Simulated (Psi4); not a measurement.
H₃N, charge +1, doublet, geometry from GFN2-xTB (a state made from the parent by changing its charge; the spin is typed, not shown lowest).

Here is a job for Psi4.
```
memory 2 GB

molecule mol {
1 2
  N     0.000000   -0.000000    0.000000
  H     0.015026    1.027722   -0.019448
  H     0.882651   -0.526736    0.017100
  H    -0.897677   -0.500986    0.002349
}

set basis sto-3g
set reference uhf
set cc_type df
set mp2_type df
set scf_type df

energy('ccsd')
print_variables()
```

Question: Predict the MP2 correlation energy from CCSD/STO-3G run with Psi4.

Answer: -0.0396 Eh

Question: Estimate the number of basis functions that CCSD/STO-3G returns for this input.

Answer: 8

Question: Estimate the total energy that CCSD/STO-3G returns for this input.

Answer: -55.261549 Ha

Question: What is the computed nuclear repulsion energy (CCSD/STO-3G)?

Answer: 11.7015 Eh

Question: What is the computed coupled-cluster correlation energy (without the perturbative part) (CCSD/STO-3G)?

Answer: -0.0568 Eh

Question: Predict the SCF-reference <S^2> from CCSD/STO-3G.

Answer: 0.762

These values belong to the state on which the SCF converged, which isn't shown to be the lowest.
